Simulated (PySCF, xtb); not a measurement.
C3H6GeO, SMILES C#CC[O][GeH3].

GFN2-xTB run with xtb at its own geometry gives an orbital gap of 6.34 eV and a dipole moment of 1.33 D.

Coordinates come from a TPSSh-D3(BJ)/def2-SVP optimisation. The structure was generated by enumeration, and PubChem lists no compound with its InChIKey, so it may never have been made. One conformer was computed; it need not be the lowest.

**Question.** What does PBE/def2-TZVP (PySCF) give? (Estimate from the structure and the level; the computed values follow.)

**Answer.** gap 5.11 eV (levels -6.26 and -1.14 eV), dipole 1.38 D.
